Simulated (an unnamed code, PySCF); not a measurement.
Molecule: BiI, charge 0, multiplicity 3. SMILES: [I][Bi]
Geometry: optimised at B3LYP-D3(BJ)/def2-TZVP (unnamed code).

Quantity: vertical ionisation energy (to the doublet state of charge +1; each state is the SCF solution reached for its spin), in eV. Correlated levels leave the core frozen; radicals and triplets are spin-unrestricted; no spin-orbit term is included. The frozen core is the preceding noble-gas configuration, with the filled d and f shells of earlier blocks. In def2 rows, elements after Kr have scalar-relativistic effective core potentials. CBS(X,Y): correlation extrapolated as X^-3; Hartree-Fock from the larger set.

```csv
level,program,vertical ionisation energy (eV)
SVWN5/def2-TZVPD,unnamed code,8.03
PBE/def2-TZVPD,unnamed code,7.88
r2SCAN/def2-TZVPD,unnamed code,8.14
B3LYP/def2-TZVPD,unnamed code,8.03
PBE0/def2-TZVPD,unnamed code,8.13
BHLYP/def2-TZVPD,unnamed code,8.15
CAM-B3LYP/def2-TZVPD,unnamed code,8.21
wB97M-V/def2-TZVPD,unnamed code,8.21
wB97X-V/def2-TZVPD,unnamed code,8.16
CCSD/def2-SVPD,unnamed code,8.02
CCSD/def2-TZVPPD,unnamed code,8.09
CCSD/def2-QZVPPD,unnamed code,8.15
"CCSD/CBS(def2-TZVPPD,def2-QZVPPD)",unnamed code,8.20
CCSD(T)/def2-SVPD,unnamed code,7.93
CCSD(T)/def2-TZVPPD,unnamed code,8.01
CCSD(T)/def2-QZVPPD,unnamed code,8.09
"CCSD(T)/CBS(def2-TZVPPD,def2-QZVPPD)",unnamed code,8.15
```

For comparison, minus the highest occupied orbital energy (PySCF): 8.56 eV at HF/def2-TZVPD, 5.17 eV at BP86/def2-TZVPD, 6.67 eV at MN15/def2-TZVPD.
